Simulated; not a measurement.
Co4+, configuration [Ar] 3d5.

Method: scalar-relativistic Kohn-Sham, SCAN, spin-polarised, spherical densities, finite nucleus; open shells are filled with parallel spins first; meta-GGA in the generalised Kohn-Sham scheme; Fermi nuclear charge, rms radius 3.7875 fm; computed with a radial shooting solver on a logarithmic mesh with Libxc functionals.

Energy parts (Ry):
part                       energy
total                 -2779.17095
kinetic                2815.50732
electron-nucleus      -6554.21927
Hartree                1076.21865
exchange-correlation   -116.67766

Orbitals (lengths in bohr, moments of r in powers of bohr):
orbital	occ.	eigenvalue (Ry)	<1/r>
1s up	1	-564.4910	27.03
1s down	1	-564.4913	27.03
2s up	1	-71.55230	5.823
2s down	1	-71.22751	5.843
2p up	3	-61.79393	5.699
2p down	3	-61.55310	5.717
3s up	1	-12.45981	1.870
3s down	1	-11.82131	1.848
3p up	3	-9.60198	1.739
3p down	3	-8.97118	1.715
3d up	5	-5.06963	1.466

The highest occupied level is 3d up at -68.976 eV. For comparison, the ionisation energy in NIST's Atomic Spectra Database is 79.5 eV (semi-empirical). In exact Kohn-Sham theory the highest level is minus the ionisation energy, but local and semilocal functionals leave it too shallow, through self-interaction and a potential that decays too fast; potentials with the right tail come closer. Summed over all electrons, <r^2> = 10.88 bohr^2, which gives a Langevin (diamagnetic) susceptibility term of -8.62 x 10^-6 cm^3/mol. Spin moment in Bohr magnetons: 5. The electron density at the nucleus is 1.735e+04 e/bohr^3 (large components only).

Empty levels of this run are not shown, since the potential may be unsettled where no density lies.

The run behind this took 0.16 s on one thread (processor not recorded).
